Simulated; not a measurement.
The numbers below are computed, except where a source is named.
Species: the cobalt ion Co2+. Configuration: [Ar] 3d7. Code: a radial shooting solver on a logarithmic mesh with Libxc functionals. Model: Dirac Kohn-Sham, BP86, spin-unpolarised, spherical densities, finite nucleus; open shells are shared between the two j in proportion to 2j + 1; Fermi nuclear charge, rms radius 3.7875 fm.

Normalised radial functions P(r) = r R(r) (large component), r in bohr:

| r | 2p3/2 | 3p1/2 | 3d3/2 |
|---|---|---|---|
| 0.002097 | 0.0026 | 0.0015 | 0.0000 |
| 0.002365 | 0.0033 | 0.0019 | 0.0000 |
| 0.002688 | 0.0042 | 0.0023 | 0.0000 |
| 0.00303 | 0.0053 | 0.0028 | 0.0000 |
| 0.003417 | 0.0067 | 0.0035 | 0.0000 |
| 0.003852 | 0.0085 | 0.0043 | 0.0000 |
| 0.004343 | 0.0107 | 0.0052 | 0.0000 |
| 0.004897 | 0.0135 | 0.0064 | 0.0000 |
| 0.005566 | 0.0172 | 0.0080 | 0.0000 |
| 0.006275 | 0.0217 | 0.0099 | 0.0001 |
| 0.007075 | 0.0272 | 0.0122 | 0.0001 |
| 0.007978 | 0.0341 | 0.0151 | 0.0001 |
| 0.008995 | 0.0428 | 0.0186 | 0.0001 |
| 0.01014 | 0.0535 | 0.0229 | 0.0002 |
| 0.01153 | 0.0677 | 0.0287 | 0.0003 |
| 0.013 | 0.0843 | 0.0353 | 0.0004 |
| 0.01465 | 0.1048 | 0.0434 | 0.0006 |
| 0.01652 | 0.1298 | 0.0533 | 0.0008 |
| 0.01863 | 0.1603 | 0.0652 | 0.0011 |
| 0.021 | 0.1972 | 0.0796 | 0.0015 |
| 0.02387 | 0.2450 | 0.0981 | 0.0022 |
| 0.02691 | 0.2990 | 0.1188 | 0.0030 |
| 0.03035 | 0.3630 | 0.1433 | 0.0042 |
| 0.03421 | 0.4384 | 0.1718 | 0.0058 |
| 0.03858 | 0.5262 | 0.2048 | 0.0080 |
| 0.04384 | 0.6344 | 0.2450 | 0.0111 |
| 0.04943 | 0.7501 | 0.2874 | 0.0152 |
| 0.05574 | 0.8793 | 0.3340 | 0.0206 |
| 0.06284 | 1.0209 | 0.3840 | 0.0279 |
| 0.07085 | 1.1727 | 0.4360 | 0.0374 |
| 0.07989 | 1.3313 | 0.4880 | 0.0498 |
| 0.0908 | 1.5021 | 0.5403 | 0.0671 |
| 0.1024 | 1.6569 | 0.5824 | 0.0879 |
| 0.1154 | 1.7980 | 0.6132 | 0.1142 |
| 0.1301 | 1.9162 | 0.6273 | 0.1467 |
| 0.1467 | 2.0013 | 0.6190 | 0.1866 |
| 0.1654 | 2.0440 | 0.5827 | 0.2344 |
| 0.188 | 2.0341 | 0.5073 | 0.2946 |
| 0.212 | 1.9680 | 0.3990 | 0.3598 |
| 0.239 | 1.8467 | 0.2534 | 0.4329 |
| 0.2695 | 1.6751 | 0.0733 | 0.5122 |
| 0.3039 | 1.4636 | -0.1346 | 0.5957 |
| 0.3454 | 1.2105 | -0.3745 | 0.6856 |
| 0.3894 | 0.9662 | -0.6010 | 0.7666 |
| 0.4391 | 0.7331 | -0.8118 | 0.8400 |
| 0.495 | 0.5259 | -0.9894 | 0.9008 |
| 0.5582 | 0.3545 | -1.1180 | 0.9443 |
| 0.6293 | 0.2229 | -1.1866 | 0.9667 |
| 0.7153 | 0.1248 | -1.1893 | 0.9654 |
| 0.8064 | 0.0664 | -1.1297 | 0.9407 |
| 0.9093 | 0.0321 | -1.0212 | 0.8955 |
| 1.025 | 0.0140 | -0.8789 | 0.8331 |
| 1.156 | 0.0054 | -0.7198 | 0.7576 |
| 1.303 | 0.0018 | -0.5600 | 0.6730 |
| 1.481 | 0.0005 | -0.4036 | 0.5774 |
| 1.67 | 0.0001 | -0.2794 | 0.4865 |
| 1.883 | 0.0000 | -0.1814 | 0.3979 |
| 2.123 | 0.0000 | -0.1098 | 0.3146 |
| 2.394 | 0.0000 | -0.0613 | 0.2391 |
| 2.699 | 0.0000 | -0.0314 | 0.1737 |
| 3.068 | 0.0000 | -0.0137 | 0.1166 |
| 3.459 | 0.0000 | -0.0056 | 0.0754 |
| 3.9 | 0.0000 | -0.0020 | 0.0458 |

2p3/2: eigenvalue -783.92 eV, 0 radial nodes, <r> = 0.226 bohr, 90 % of the charge inside 0.370 bohr. 3p1/2: eigenvalue -86.006 eV, 1 radial node at r = 0.282 bohr, <r> = 0.810 bohr, 90 % of the charge inside 1.25 bohr. 3d3/2: eigenvalue -27.265 eV, 0 radial nodes, <r> = 1.02 bohr, 90 % of the charge inside 1.76 bohr.

Timing: the run behind this took 0.12 s (wall time) on one thread (processor not recorded).
